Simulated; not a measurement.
XC8 (charge +1): PBE-D4/def2-TZVP single points on relaxed structures, gas phase. Each cluster is the lowest isomer that a short search found in that spin, judged at the geometry's level, and lower ones may exist. Core potentials for Nb, Ta, no spin–orbit coupling. HOMO and LUMO are taken over both spins. The structures are stationary points that may keep the symmetry of their start. Remarks come from the PBE and PBE0 runs and from stability tests at other levels; not every state was tested. HOMO above LUMO (over both spins in singlets and doublets, within one spin in higher multiplets; at PBE or PBE0), or a gap under 0.15 eV within one spin, warns that the state may not be the lowest or that an electron is smeared out.

```
species  atoms    state          geometry  HOMO (eV)  LUMO (eV)  gap (eV)  point group (within 0.1 Å)                        remarks
   C8S⁺      9  doublet  PBE0-D4/def2-SVP     -10.43     -10.33      0.10                         C∞v  gap within one spin near zero
  TaC8⁺      9  singlet   PBE-D4/def2-SVP      -9.48      -9.20      0.28                          Cs  restricted SCF unstable in HF
```

(1) Estimate the rows for NbC8⁺ (singlet, PBE-D4/def2-SVP geometry).

(1) 
```json
{"species": "NbC8⁺", "atoms": "9", "state": "singlet", "geometry": "PBE-D4/def2-SVP", "HOMO (eV)": "-9.59", "LUMO (eV)": "-8.89", "gap (eV)": "0.70", "point group (within 0.1 Å)": "Cs", "remarks": "restricted SCF unstable in HF"}
```

The gap (eV) runs from 0.10 (C8S⁺) to 0.70 (NbC8⁺).

Wall times with 9 atoms in the input, where recorded: PBE-D4/def2-TZVP single point (3 runs), 4 to 58 s each; PBE0-D4/def2-TZVP single point (3 runs), 8.5 to 52 s each; PBE-D4/def2-SVP relaxation (2 runs), 34 to 61 s each; PBE0-D4/def2-SVP relaxation, 62 s. They ran on 4 threads of various Arm Neoverse and Intel Xeon processors. This isn't a like-for-like benchmark. The hosts were shared, so the times are rough. The program was a development build.
